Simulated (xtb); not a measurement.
xtb input (GFN1-xTB):

```bash
xtb mol.xyz --gfn 1 --sp --chrg 0 --uhf 1
```
mol.xyz:
```
8

F      2.25576051    -0.41952605    -0.57844052
C      1.75431995     0.48738986     0.20175975
C      0.52157768     0.76549204     0.55698058
C     -0.70044407     0.02774263     0.09750590
F     -1.37242207    -0.48937121     1.14748173
F     -0.41857019    -0.98072877    -0.74042449
F     -1.55344562     0.85937924    -0.53667018
H      0.34537502     1.58847401     1.23500382
```

End of the output:

```
         :::::::::::::::::::::::::::::::::::::::::::::::::::::
         ::                     SUMMARY                     ::
         :::::::::::::::::::::::::::::::::::::::::::::::::::::
         :: total energy             -27.332134145304 Eh    ::
         :: gradient norm              0.030869574885 Eh/a0 ::
         :: HOMO-LUMO gap              3.575315022346 eV    ::
         ::.................................................::
         :: SCC energy               -27.453837384367 Eh    ::
         :: -> electrostatic           0.069082102473 Eh    ::
         :: repulsion energy           0.123775697240 Eh    ::
         :: dispersion energy         -0.002072458177 Eh    ::
         :: halogen bond corr.         0.000000000000 Eh    ::
         :: add. restraining           0.000000000000 Eh    ::
         :: total charge               0.000000000000 e     ::
         :::::::::::::::::::::::::::::::::::::::::::::::::::::

           -------------------------------------------------
          |                Property Printout                |
           -------------------------------------------------

    * Orbital Energies and Occupations

         #    Occupation            Energy/Eh            Energy/eV
      -------------------------------------------------------------
         1        2.0000           -0.9213455             -25.0711
       ...           ...                  ...                  ...
         9        2.0000           -0.6567495             -17.8711
        10        2.0000           -0.6500515             -17.6888
        11        2.0000           -0.6299845             -17.1427
        12        2.0000           -0.6290573             -17.1175
        13        2.0000           -0.5926087             -16.1257
        14        2.0000           -0.5915408             -16.0966
        15        2.0000           -0.5792901             -15.7633
        16        2.0000           -0.5723973             -15.5757
        17        2.0000           -0.5720947             -15.5675
        18        2.0000           -0.5719622             -15.5639
        19        2.0000           -0.5492539             -14.9460
        20        2.0000           -0.4926821             -13.4066
        21        1.0000           -0.4198504             -11.4247 (HOMO)
        22                         -0.2884600              -7.8494 (LUMO)
Note: The following floating-point exceptions are signalling: IEEE_DENORMAL
normal termination of xtb
        23                         -0.1340832              -3.6486
        24                         -0.0414996              -1.1293
        25                         -0.0193033              -0.5253
        26                          0.0036395               0.0990
        27                          0.0072390               0.1970
        28                          0.1173667               3.1937
        29                          0.3543502               9.6424
        30                          0.5904836              16.0679
      -------------------------------------------------------------
                  HL-Gap            0.1313904 Eh            3.5753 eV
             Fermi-level           -0.4052107 Eh          -11.0263 eV

  Mulliken/CM5 charges         n(s)   n(p)   n(d)
     1F    -0.15091 -0.17361   1.819  5.332  0.000
     2C     0.23274  0.25006   1.142  2.626  0.000
     3C    -0.11593 -0.15883   1.049  3.067  0.000
     4C     0.65693  0.70944   1.011  2.332  0.000
     5F    -0.23868 -0.25950   1.820  5.418  0.000
     6F    -0.23194 -0.25281   1.815  5.417  0.000
     7F    -0.23868 -0.25950   1.820  5.418  0.000
     8H     0.08645  0.14476   0.914  0.000  0.000

Wiberg/Mayer (AO) data.
largest (>0.10) Wiberg bond orders for each atom

 ---------------------------------------------------------------------------
     #   Z sym  total        # sym  WBO       # sym  WBO       # sym  WBO
 ---------------------------------------------------------------------------
     1   9 F    1.268 --     2 C    1.138
     2   6 C    3.220 --     3 C    1.935     1 F    1.138
     3   6 C    3.954 --     2 C    1.935     8 H    0.947     4 C    0.914
     4   6 C    3.769 --     6 F    0.942     7 F    0.923     5 F    0.923
                             3 C    0.914
     5   9 F    1.067 --     4 C    0.923
     6   9 F    1.072 --     4 C    0.942
     7   9 F    1.067 --     4 C    0.923
     8   1 H    1.003 --     3 C    0.947
 ---------------------------------------------------------------------------

Topologies differ in total number of bonds
Writing topology from bond orders to xtbtopo.mol

 dipole moment from electron density (au)
     X       Y       Z
   0.5816   0.5984   0.4167  total (Debye):    2.371

           -------------------------------------------------
          | TOTAL ENERGY              -27.332134145304 Eh   |
          | GRADIENT NORM               0.030869574885 Eh/α |
          | HOMO-LUMO GAP               3.575315022346 eV   |
           -------------------------------------------------

------------------------------------------------------------------------
------------------------------------------------------------------------
 total:
 SCF:
```
